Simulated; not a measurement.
Consider the hydrogenolysis of the Si–Cl bond: `O[SiH](Cl)CCl` + H₂ → `O[SiH2]CCl` + HCl.

Computed with an electronic-structure code on PBE0-D4/def2-TZVP structures; ΔE is electronic, products minus reactants. CCSD(T)/CBS adds triple-zeta CCSD(T) − MP2 to the extrapolated MP2 energy (def2 sets, frozen cores). This one scheme is used for every species. Functionals use def2-TZVPP. B3LYP here is the variant with VWN-RPA as its local correlation; programs differ in this. Each species was taken in one conformer, which may not be the lowest.

```csv
level,ΔE (kJ/mol)
B3LYP-D4,91.8
ωB97M-V,94.0
```

Problem. What does CCSD(T)/CBS give? (Best estimate.)

Solution. The program gave: +92.3 kJ/mol. The listed levels differ from it by -0.5, 1.7 kJ/mol.

Largest T1 diagnostic among the species: 0.010.

In def2-TZVPP, CCSD(T) changes the Hartree–Fock value by +11.5 kJ/mol (the triples alone add +4.0 kJ/mol) and MP2 changes it by +21.7 kJ/mol. The D4 term adds +9.9 kJ/mol with B3LYP and +5.3 kJ/mol with PBE0; it sums over pairs of atoms, weighted by their polarisabilities, and B3LYP, whose exchange is more repulsive, gets the larger term.

CCSD(T)/CBS has its own doubt, a few kJ/mol and more with outer-core shells, so smaller differences from it don't rank the levels.

Wall times of runs on species here (2 to 9 atoms): B97M-V/def2-TZVPP single point (3 runs), 0.15 to 13 s each on 2 threads; CCSD(T)/def2-TZVPP single point (4 runs), 0.1 s to 3.4 min each on 2 to 4 threads. They ran on Arm Neoverse N1 or Arm Neoverse V1 (where recorded). Some hosts were shared with other jobs. The program was a development build.
